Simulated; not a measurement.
Reaction (formal exchange of groups at a C–C bond): `CCC(C)F` + `[SiH3][SiH2]Cl` → `CC[SiH]([SiH3])Cl` + `CCF`

Gas-phase electronic energies from the program, PBE0-D4/def2-TZVP geometries. CCSD(T)/CBS adds triple-zeta CCSD(T) − MP2 to the extrapolated MP2 energy (def2 sets, frozen cores). Functionals use def2-TZVPP. One conformer a species, not always the lowest.

```json
{"level": "ωB97X-V", "ΔE (kJ/mol)": "-19.3"}
{"level": "B2PLYP", "ΔE (kJ/mol)": "-21.2"}
{"level": "PBE0", "ΔE (kJ/mol)": "-22.0"}
{"level": "SCS-MP2/def2-QZVPP", "ΔE (kJ/mol)": "-21.6"}
```

Q: What does CCSD(T)/CBS give? (Best estimate.)

A: The calculation gave: -21.0 kJ/mol. The listed levels differ from it by 1.7, -0.2, -1.0, -0.6 kJ/mol.

Largest T1 diagnostic among the species: 0.011.

The D4 term adds −4.6 kJ/mol with B3LYP and −2.8 kJ/mol with PBE0; it sums over pairs of atoms, weighted by their polarisabilities, and B3LYP, whose exchange is more repulsive, gets the larger term. In def2-TZVPP, CCSD(T) changes the Hartree–Fock value by −5.5 kJ/mol (the triples alone add −1.0 kJ/mol) and MP2 changes it by −9.2 kJ/mol.

B3LYP here is the variant with VWN-RPA as its local correlation; programs differ in this.

CCSD(T)/CBS has its own doubt, a few kJ/mol and more with outer-core shells, so smaller differences from it don't rank the levels.

Wall times of runs on species here (8 to 14 atoms): PBE0-D4/def2-TZVPP single point (4 runs), 1.6 to 4.2 s each on 2 to 4 threads, plus one NVIDIA H100 GPU for one of the runs; PBE0-D4/def2-TZVP vibrational analysis (3 runs), 30 s to 3.2 min each on 2 to 4 threads. The processor was AMD EPYC 7R13 (where recorded). Some hosts and some GPUs were shared, and the program was a development build.
